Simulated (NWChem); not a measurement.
System: C4H3NO; SMILES N#CC1=CCO1

NWChem printed, in part:

```
             Northwest Computational Chemistry Package (NWChem) 7.3.0
             --------------------------------------------------------

 CS  symmetry detected

                             Geometry "geometry" -> ""
                             -------------------------

 Output coordinates in angstroms (scale by  1.889725989 to convert to a.u.)

  No.       Tag          Charge          X              Y              Z
 ---- ---------------- ---------- -------------- -------------- --------------
    1 N                    7.0000    -0.04739172    -2.65565974     0.00000000
    2 C                    6.0000     0.00778571    -1.49790052     0.00000000
    3 C                    6.0000     0.09746566    -0.07774125     0.00000000
    4 C                    6.0000     1.06149036     0.86327879     0.00000000
    5 C                    6.0000    -0.06663394     1.85269621     0.00000000
    6 O                    8.0000    -1.00318758     0.74044095     0.00000000
    7 H                    1.0000     2.14663891     0.89133381     0.00000000
    8 H                    1.0000    -0.19502146     2.46637870     0.90542800
    9 H                    1.0000    -0.19502146     2.46637870    -0.90542800

 Effective nuclear repulsion energy (a.u.)     196.3187029624

      Symmetry information
      --------------------

 Group name             Cs
 Group number              2
 Group order               2
 No. of unique centers     8

  pbe96 is a nonlocal functional; adding pw91lda local functional.

                                 NWChem DFT Module
                                 -----------------

 Summary of "ao basis" -> "ao basis" (spherical)
 ------------------------------------------------------------------------------
       Tag                 Description            Shells   Functions and Types
 ---------------- ------------------------------  ------  ---------------------
 N                         def2-tzvp                11       31   5s3p2d1f
 C                         def2-tzvp                11       31   5s3p2d1f
 O                         def2-tzvp                11       31   5s3p2d1f
 H                         def2-tzvp                 4        6   3s1p

      Symmetry analysis of basis
      --------------------------

        a'        137
        a"         67

            General Information
            -------------------
          SCF calculation type: DFT
          Wavefunction type:  closed shell.
          No. of atoms     :     9
          No. of electrons :    42
           Alpha electrons :    21
            Beta electrons :    21
          Charge           :     0
          Spin multiplicity:     1
          Use of symmetry is: on ; symmetry adaption is: on
          Maximum number of iterations: 150
          AO basis - number of functions:   204
                     number of shells:    78
          Convergence on energy requested:  1.00D-06
          Convergence on density requested:  1.00D-05
          Convergence on gradient requested:  5.00D-04

              XC Information
              --------------
          PerdewBurkeErnzerhof Exchange Functional  1.000
            Perdew 1991 LDA Correlation Functional  1.000 local
           PerdewBurkeErnz. Correlation Functional  1.000 non-local

             Grid Information
             ----------------
          Grid used for XC integration:  medium
          Radial quadrature: Mura-Knowles
          Angular quadrature: Lebedev.
          Tag              B.-S. Rad. Rad. Pts. Rad. Cut. Ang. Pts.
          ---              ---------- --------- --------- ---------
          N                   0.65       49          13.0       434
          C                   0.70       49          11.0       434
          O                   0.60       49          10.0       434
          H                   0.35       45          12.0       434
          Grid pruning is: on
          Number of quadrature shells:   384
          Spatial weights used:  Erf1

      Superposition of Atomic Density Guess
      -------------------------------------

 Sum of atomic energies:        -281.28059946

      Non-variational initial energy
      ------------------------------

 Total energy =    -284.614246
 1-e energy   =    -769.516052
 2-e energy   =     288.583104
 HOMO         =      -0.270858
 LUMO         =      -0.041192

      Symmetry analysis of molecular orbitals - initial
      -------------------------------------------------

  Numbering of irreducible representations:

     1 a'          2 a"

  Orbital symmetries:

     1 a'          2 a'          3 a'          4 a'          5 a'
     6 a'          7 a'          8 a'          9 a'         10 a'
    11 a'         12 a'         13 a"         14 a'         15 a'
    16 a"         17 a'         18 a'         19 a'         20 a"
    21 a"         22 a"         23 a'         24 a'         25 a'
    26 a'         27 a'         28 a"         29 a"         30 a'
    31 a'

------------------------------------------------------------
EAF file 0: "./job.aoints.0" size=501219328 bytes
------------------------------------------------------------
               write      read    awrite     aread      wait
               -----      ----    ------     -----      ----
     calls:      956         0         0         0         0
   data(b): 5.01e+08  0.00e+00  0.00e+00  0.00e+00
   time(s): 0.00e+00  0.00e+00  0.00e+00  0.00e+00  0.00e+00
rate(mb/s): 0.00e+00  0.00e+00
------------------------------------------------------------

     ---------------------------------------------
      Total Density - Mulliken Population Analysis
     ---------------------------------------------

    Atom       Charge   Shell Charges
 -----------   ------   -------------------------------------------------------
    1 N    7     7.64   0.82  1.15  0.63  0.94  0.26  1.49  1.62  0.69  0.01  0.03  0.00
    2 C    6     5.65   0.86  1.12  0.60  0.47  0.14  1.05  1.04  0.29  0.03  0.03  0.02
    3 C    6     5.45   0.86  1.12  0.53  0.57  0.05  1.05  1.04  0.11  0.03  0.07  0.02
    4 C    6     6.31   0.86  1.12  0.57  0.61  0.15  1.21  1.32  0.40  0.02  0.04  0.01
    5 C    6     5.90   0.86  1.12  0.53  0.65  0.10  1.07  1.16  0.28  0.02  0.09  0.01
    6 O    8     8.52   0.79  1.18  0.59  0.96  0.26  1.91  2.10  0.69  0.00  0.03  0.00
    7 H    1     0.82   0.23  0.44  0.13  0.02
    8 H    1     0.86   0.24  0.46  0.14  0.02
    9 H    1     0.86   0.24  0.46  0.14  0.02

   convergence    iter        energy       DeltaE   RMS-Dens  Diis-err
 ---------------- ----- ----------------- --------- --------- ---------
 d= 0,ls=0.0,diis     1   -283.7394501611 -4.80D+02  1.79D-02  1.59D+00
 d= 0,ls=0.0,diis     2   -283.0289383882  7.11D-01  1.48D-02  7.39D+00
 d= 0,ls=0.0,diis     3   -283.8209180444 -7.92D-01  4.78D-03  6.32D-01
 d= 0,ls=0.0,diis     4   -283.8671066456 -4.62D-02  2.45D-03  1.77D-01
 d= 0,ls=0.0,diis     5   -283.8845612359 -1.75D-02  5.66D-04  2.54D-02
  Resetting Diis
 d= 0,ls=0.0,diis     6   -283.8874678867 -2.91D-03  1.94D-04  5.11D-03
 d= 0,ls=0.0,diis     7   -283.8879684906 -5.01D-04  3.00D-04  8.09D-04
 d= 0,ls=0.0,diis     8   -283.8871839734  7.85D-04  2.26D-04  7.71D-03
 d= 0,ls=0.0,diis     9   -283.8880514341 -8.67D-04  3.47D-05  6.25D-05
 d= 0,ls=0.0,diis    10   -283.8880582699 -6.84D-06  5.26D-06  4.01D-06
 d= 0,ls=0.0,diis    11   -283.8880586421 -3.72D-07  5.26D-06  6.59D-07

         Total DFT energy =     -283.888058642135
      One electron energy =     -772.957920515281
           Coulomb energy =      330.656914234136
    Exchange-Corr. energy =      -37.905755323416
 Nuclear repulsion energy =      196.318702962426

 Numeric. integr. density =       41.999997745609

                  Occupations of the irreducible representations
                  ----------------------------------------------

                     irrep           alpha         beta
                     --------     --------     --------
                     a'               17.0         17.0
                     a"                4.0          4.0

                       DFT Final Molecular Orbital Analysis
                       ------------------------------------

 Vector   19  Occ=2.000000D+00  E=-3.219207D-01  Symmetry=a'
              MO Center=  6.9D-03, -1.8D+00, -1.5D-15, r^2= 2.2D+00
   Bfn.  Coefficient  Atom+Function         Bfn.  Coefficient  Atom+Function
  ----- ------------  ---------------      ----- ------------  ---------------
     6      0.308774  1 N  px                37      0.281491  2 C  px
     9      0.248070  1 N  px                40      0.227557  2 C  px
    12      0.127799  1 N  px               161      0.125628  6 O  px
    43      0.110755  2 C  px               164      0.104042  6 O  px
   100      0.085103  4 C  py                75     -0.081361  3 C  py

 Vector   20  Occ=2.000000D+00  E=-3.046239D-01  Symmetry=a"
              MO Center= -3.4D-01, -2.7D-01, -3.2D-15, r^2= 4.4D+00
   Bfn.  Coefficient  Atom+Function         Bfn.  Coefficient  Atom+Function
  ----- ------------  ---------------      ----- ------------  ---------------
   163      0.282948  6 O  pz                 8     -0.239824  1 N  pz
   166      0.234854  6 O  pz                11     -0.192827  1 N  pz
    39     -0.183940  2 C  pz               169      0.153251  6 O  pz
    42     -0.148375  2 C  pz               132     -0.136432  5 C  pz
   194     -0.128683  8 H  s                200      0.128683  9 H  s

[...]
```

Level: PBE/def2-TZVP. All runs use the structure optimised with PBE0/def2-SVP.

### Question
Write an input that gives this output.

### Answer
One answer among several that fit: the input that was run:
```
start job
memory heap 200 mb stack 900 mb global 1100 mb
geometry units angstroms noautoz
  N     -0.086514    -2.655765     0.000000
  C     -0.014580    -1.498926     0.000000
  C      0.095652    -0.080214     0.000000
  C      1.073200     0.846750     0.000000
  C     -0.040481     1.852397     0.000000
  O     -0.993040     0.753818     0.000000
  H      2.158641     0.859091     0.000000
  H     -0.159970     2.467874     0.905428
  H     -0.159970     2.467874    -0.905428
end
basis spherical
  * library def2-tzvp
end
dft
  xc xpbe96 cpbe96
  iterations 150
  semidirect filesize 400000000
  mulliken
end
task dft energy
```
